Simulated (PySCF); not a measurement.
## Lu(Cp)3 at several levels of theory

Computed with PySCF 2.14.0 (density fitting, no spin-orbit coupling) at the geometry relaxed with r2SCAN:

```xyz
31
Lu(Cp)3 (singlet in the valence; each metal's 4f electrons, 14 of them, lie in its core potential, out of spins and levels)
Lu    0.0000    0.0000    0.0000
C     2.4178   -1.2216    0.0000
C     2.3731   -0.3916   -1.1467
C     2.3565    0.9638   -0.7079
C     2.3565    0.9638    0.7079
C     2.3731   -0.3916    1.1467
H     2.4519   -2.3104    0.0000
H     2.4086   -0.7285   -2.1854
H     2.3614    1.8424   -1.3542
H     2.3614    1.8424    1.3542
H     2.4086   -0.7285    2.1854
C    -0.1510    2.7047    0.0000
C    -0.8474    2.2510   -1.1467
C    -2.0129    1.5589   -0.7079
C    -2.0129    1.5589    0.7079
C    -0.8474    2.2510    1.1467
H     0.7749    3.2786    0.0000
H    -0.5734    2.4501   -2.1854
H    -2.7762    1.1238   -1.3542
H    -2.7762    1.1238    1.3542
H    -0.5734    2.4501    2.1854
C    -2.2668   -1.4831    0.0000
C    -1.5257   -1.8594   -1.1467
C    -0.3436   -2.5227   -0.7079
C    -0.3436   -2.5227    0.7079
C    -1.5257   -1.8594    1.1467
H    -3.2268   -0.9682    0.0000
H    -1.8352   -1.7216   -2.1854
H     0.4149   -2.9662   -1.3542
H     0.4149   -2.9662    1.3542
H    -1.8352   -1.7216    2.1854
```

```csv
level,basis,state,HOMO (eV),gap (eV),charge on Lu1 (e),population of f-type functions on Lu1 (polarisation alone where 4f lies in the core),dipole about the centre of mass (D),largest force component (eV/Å)
r2SCAN,"Lu lcecp-1-SVP with ECP60, C def2-SVP, H def2-SVP",singlet,-4.84,2.87,0.60,0.04,0.00,0.02
BLYP,the same,singlet,-4.43,2.45,0.06,0.05,0.00,0.35
BP86,the same,singlet,-4.73,2.53,0.28,0.05,0.00,0.25
wB97X,the same,singlet,-7.66,8.13,0.54,0.05,0.00,0.31
```

In the lcecp rows the 4f levels are missing from HOMO and gap, and the state counts the valence alone.

Charges are Mulliken's, which hang on the basis. The relaxation used the grid (50, 194), these runs (75, 302) or, all-electron (x2c bases, spin-free X2C Hamiltonian), (99, 590).

Problem. What does revPBE with Lu lcecp-1-SVP with ECP60, C def2-SVP, H def2-SVP give here?

Solution. state singlet, HOMO (eV) -4.59, gap (eV) 2.67, charge on Lu1 (e) 0.40, population of f-type functions on Lu1 (polarisation alone where 4f lies in the core) 0.05, dipole about the centre of mass (D) 0.00, largest force component (eV/Å) 0.29. Time: 35 s on 8 threads of Arm Neoverse V1 (shared host), from an already converged density.

In the first row's basis the gap widens with exact exchange: 2.5 to 2.9 eV for BLYP, BP86, revPBE, r2SCAN (none); 8.1 eV for wB97X (rising or full at long range).

No frequency check is given that shows the relaxed geometry to be a minimum. An lcecp potential fixes the number of 4f electrons, so in runs with it no electron can move into or out of that shell.
